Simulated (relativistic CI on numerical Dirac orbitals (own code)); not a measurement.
# Slater and spin-orbit integrals, Cf⁸⁹⁺

These numbers are calculated, not measured: Dirac-Coulomb-Breit CI, KLI orbitals optimised for each configuration, a model potential for QED, unscaled Slater integrals (own radial code, finite nucleus).

Slater integrals F^k, G^k are unscaled and averaged over j, outside the closed core 1s2; ζ comes from projecting the Hamiltonian with its Breit term on Σ l·s of the shell.

- 2s²2p⁵: ζ(2p) = 2.8929e+07 cm⁻¹; <r>(2p) = 0.04726, <r^2>(2p) = 0.002775 (bohr units).
- 2s²2p⁴3s: F^2(2p,2p) = 1.9334e+06, ζ(2p) = 2.9178e+07, G^1(2p,3s) = 224180 cm⁻¹; <r>(2p) = 0.04707, <r^2>(2p) = 0.002753, <r>(3s) = 0.1224, <r^2>(3s) = 0.01726 (bohr units).
- 2s²2p⁴3p: F^2(2p,2p) = 1.9327e+06, ζ(2p) = 2.918e+07, F^2(2p,3p) = 568470, G^0(2p,3p) = 244300, G^2(2p,3p) = 253090, ζ(3p) = 8.2947e+06 cm⁻¹; <r>(2p) = 0.04709, <r^2>(2p) = 0.002755, <r>(3p) = 0.1234, <r^2>(3p) = 0.01781 (bohr units).

Averages of the first 10 configurations, taken without configuration mixing, which lowers the lowest level and can move excited configurations by several eV; other configurations of the list can lie among them:

```
Configuration  Parity  States  Average energy above the lowest level (eV)
       2s²2p⁵     odd       6                                      1795.0
        2s2p⁶    even       2                                      6147.3
     2s²2p⁴3s    even      30                                     18316.9
     2s²2p⁴3p     odd      90                                     19565.7
     2s²2p⁴3d    even     150                                     20483.8
        2p⁶3s    even       2                                     27034.7
        2p⁶3p     odd       6                                     28262.6
        2p⁶3d    even      10                                     29182.1
      2s2p⁵3s     odd      24                                     22630.0
      2s2p⁵3p    even      72                                     23868.3
```

Cost: the calculation behind this needed 0.84 s of wall time on one thread (processor not recorded).
